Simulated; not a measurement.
Reactions of CH$_{8}$BFSi$_{2}$, SMILES `FB([SiH3])C[SiH3]`.

Computed with an electronic-structure code on PBE0-D4/def2-TZVP structures; ΔE is electronic, products minus reactants. CCSD(T)/CBS adds triple-zeta CCSD(T) − MP2 to the extrapolated MP2 energy (def2 sets, frozen cores). This one scheme is used for every species. Functionals use def2-TZVPP. def2 core potentials past Kr. For Nb, Se outer-core shells are correlated without core-valence functions, which leaves a few kJ/mol of doubt a bond. Scalar relativity is left out up to krypton. One conformer a species, not always the lowest. Close contacts that the SMILES don't draw, and that count in the energies: F···B 1.84 Å in `B[SiH2][SiH2]CF`.

```
                                                                                           reaction  ωB97M-V (kJ/mol)  HF/CBS(def2) (kJ/mol)  PBE-D4 (kJ/mol)  r2SCAN-D4 (kJ/mol)
                              `FB([SiH3])C[SiH3]` + `CC(C)(C)O` → `OB(F)[SiH3]` + `CC(C)(C)C[SiH3]`              -141                   -134             -136                -137
`FB([SiH3])C[SiH3]` + `[NH2][Nb](=[O])([OH])[OH]` → `NB([SiH3])C[SiH3]` + `[O]=[Nb]([OH])([OH])[F]`              -105                    -93             -109                -108
                                           `FB([SiH3])C[SiH3]` + CH₃SH → `CSB(F)[SiH3]` + `C[SiH3]`               -65                    -57              -72                 -72
                                                  `FB([SiH3])C[SiH3]` + H–F → `FB(F)C[SiH3]` + SiH₄              -189                   -217             -168                -187
                                              `FB([SiH3])C[SiH3]` + H–F → `FB(F)[SiH3]` + `C[SiH3]`              -143                   -168             -133                -144
                                      `FB([SiH3])C[SiH3]` + `O=CBF` → `O=CB(F)[SiH3]` + `FBC[SiH3]`                -3                     -6               -2                  -3
                                                            `FB([SiH3])C[SiH3]` → `B[SiH2][SiH2]CF`               260                    294              241                 255
                     `FB([SiH3])C[SiH3]` + `[CH3][AlH][SH]` → `[CH3][AlH][S][SiH3]` + `CB(F)[SiH3]`               -49                    -54              -50                 -52
                                              `FB([SiH3])C[SiH3]` + NH₃ → `NB([SiH3])C[SiH3]` + H–F                 8                     26                3                  10
                                         `FB([SiH3])C[SiH3]` + H₂Se → `FB([SiH3])[SeH]` + `C[SiH3]`               -51                    -52              -59                 -58
```

Give the CCSD(T)/CBS values in the same order. (Best estimate.)

The program gave: -143, -98, -66, -178, -135, -3, 262, -51, 2, -57 kJ/mol.

Largest T1 diagnostic: 0.022, for `[O]=[Nb]([OH])([OH])[F]`.

Wall-clock times of runs on species here (2 to 20 atoms): PBE-D4/def2-TZVPP single point (24 runs), 0.2 to 8.1 s each on 2 to 4 threads, plus one NVIDIA H100 GPU for one of the runs; r2SCAN-D4/def2-TZVPP single point (24 runs), 0.5 to 13 s each on 2 to 4 threads, plus one NVIDIA H100 GPU for one of the runs; PBE0-D4/def2-TZVP relaxation (24 runs), 0.76 s to 7.2 min each on 2 to 4 threads, plus one NVIDIA H100 GPU for one of the runs; PBE0-D4/def2-TZVP vibrational analysis (15 runs), 1.2 s to 3.7 min each on 2 to 4 threads. They ran on various AMD EPYC, Arm Neoverse and Intel Xeon processors (where recorded). Some hosts and some GPUs were shared with other jobs. The program was a development build.
